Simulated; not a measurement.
Compare A (`C[SiH2][Zn][F]`) with its isomer B (`[F][Zn][CH2][SiH3]`).

Calculated with an electronic-structure code (gas phase, PBE0-D4/def2-TZVP geometries, no zero-point term in ΔE). CCSD(T)/CBS is the MP2 limit (def2-TZVPP, def2-QZVPP) plus CCSD(T) − MP2 in def2-TZVPP, frozen cores. DFT in def2-TZVPP. B3LYP here is the variant with VWN-RPA as its local correlation; programs differ in this. Scalar relativity is left out up to krypton. Each species was taken in one conformer, which may not be the lowest.

(1) Which isomer does CCSD(T)/CBS put lower? Give the gap. (An estimate is asked.)

(2) Give E(B) − E(A) in kcal/mol with PBE-D4, B3LYP, PBE0-D4, B3LYP-D4, r2SCAN-D4, CCSD(T)/def2-TZVPP, B2PLYP. (Best estimate.)

Largest T1 diagnostic: 0.015.

## Answers

(1) Computed: A, by 7.3 kcal/mol.

(2) The calculation gave: PBE-D4 10.3, B3LYP 9.5, PBE0-D4 9.7, B3LYP-D4 9.2, r2SCAN-D4 9.0, CCSD(T)/def2-TZVPP 6.1, B2PLYP 7.8. None reverses the order clearly.

From PBE to PBE0 (25 % exact exchange), in def2-TZVPP and without D4, E(B) − E(A) moves by −0.7 kcal/mol. In def2-TZVPP, CCSD(T) changes the Hartree–Fock value by −1.6 kcal/mol (the triples alone add −0.2 kcal/mol) and MP2 by −2.9 kcal/mol.

Wall-clock times of runs on species here (9 atoms): PBE-D4/def2-TZVPP single point (2 runs), 0.95 to 2 s each; PBE0-D4/def2-TZVP vibrational analysis, 39 s. They ran on 4 threads of AMD EPYC 9R45 or Arm Neoverse V2. The hosts were shared, so the times are rough. The program was a development build.
